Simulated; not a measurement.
Geometry (Å), basis def2-TZVP:
```xyz
2

Hf     0.00000     0.00000    -0.17334
O      0.00000     0.00000     1.56005
```

Output of a run of the program:

```
WARN dft: RAYON_NUM_THREADS=1 ignored (pool sized by the plan → 1); use --threads N
Functional definition: PBE0
integrals: 0.01 GiB planned
544 factors; their error is unknown
mean field: 0.16 GiB planned
mean field evaluation 1: about -3339.6683 eV, gradient 7.8e1 eV
mean field evaluation 2: about -3129.6607 eV, gradient 2.4e2 eV
mean field evaluation 4: about -3351.1801 eV, gradient 7.9e0 eV
mean field evaluation 8: about -3351.3351 eV, gradient 1.4e-1 eV
mean field evaluation 16: about -3351.3478 eV, gradient 7.3e-5 eV
mean field -3351.34780933 eV, -123.1597603676 hartree, gradient 7.2e-5 eV, S^2 0.000000; 0 other end points of the search recorded, 0 dependent functions left out
the calculation of the forces begins
reference -3351.34783618 eV, -123.1597613543 hartree; 10, 10 occupied and 61, 61 virtual orbitals, 544 factors
relax step   1: F+E_penalty+E_count = -3351.34780933 eV  Δ(F+E_penalty+E_count) = +0.000e0 eV  max|allowed force component| = 6.428e-1 eV/Å  Δτ_max = 0.0000 Å  (27 SCF iters, accepted)
these checks for a lower state are left out or cut short: starts, cluster_reference, orbital_swaps, neighbouring_geometries, increment
integrals: 0.01 GiB planned
544 factors; their error is unknown
mean field: 0.16 GiB planned
mean field -3351.35177766 eV, -123.1599062012 hartree, gradient 1.8e-5 eV, S^2 0.000000; 0 other end points of the search recorded, 0 dependent functions left out
the calculation of the forces begins
reference -3351.35180440 eV, -123.1599071837 hartree; 10, 10 occupied and 61, 61 virtual orbitals, 544 factors
relax step   2: F+E_penalty+E_count = -3351.35177766 eV  Δ(F+E_penalty+E_count) = -3.968e-3 eV  max|allowed force component| = 3.326e-2 eV/Å  Δτ_max = 0.0058 Å  (30 SCF iters, accepted)
these checks for a lower state are left out or cut short: starts, cluster_reference, orbital_swaps, neighbouring_geometries, increment
integrals: 0.01 GiB planned
544 factors; their error is unknown
mean field: 0.16 GiB planned
mean field evaluation 32: about -3351.3518 eV, gradient 2.1e-5 eV
mean field -3351.35178793 eV, -123.1599065784 hartree, gradient 2.1e-5 eV, S^2 0.000000; 0 other end points of the search recorded, 0 dependent functions left out
the calculation of the forces begins
reference -3351.35181465 eV, -123.1599075607 hartree; 10, 10 occupied and 61, 61 virtual orbitals, 544 factors
relax step   3: F+E_penalty+E_count = -3351.35178793 eV  Δ(F+E_penalty+E_count) = -1.026e-5 eV  max|allowed force component| = 3.153e-4 eV/Å  Δτ_max = 0.0003 Å  (29 SCF iters, accepted)
integrals: 0.01 GiB planned
544 factors; their error is unknown
mean field: 0.16 GiB planned
mean field -3351.35178793 eV, -123.1599065784 hartree, gradient 2.1e-5 eV, S^2 0.000000; 1 other end points of the search recorded, 0 dependent functions left out
the calculation of the forces begins
reference -3351.35181465 eV, -123.1599075607 hartree; 10, 10 occupied and 61, 61 virtual orbitals, 544 factors
Total energy: -3351.35181465 eV, -123.1599075607 hartree
Atom 0 at     0.000000    -0.000000    -0.167207 Å, force    -0.000000    -0.000000    -0.000315 eV/Å
Atom 1 at    -0.000000     0.000000     1.553920 Å, force     0.000000     0.000000     0.000315 eV/Å
Dipole moment:    -0.000000    -0.000000    -0.717101 e Å
```

Question: Write an input that produces this run.

Answer: This is not unique; one that fits is 
Input:
```yaml
crystal:
  periodic: [false, false, false]
  atoms:
    - {symbol: Hf, position_ang: [-0.00000000, -0.00000000, -0.17333918]}
    - {symbol: O, position_ang: [0.00000000, 0.00000000, 1.56005259]}
basis:
  gaussian:
    orbitals: def2-TZVP
hamiltonian:
  xc: {name: PBE0}
relax: {f_tol: 0.003, max_steps: 100}
```
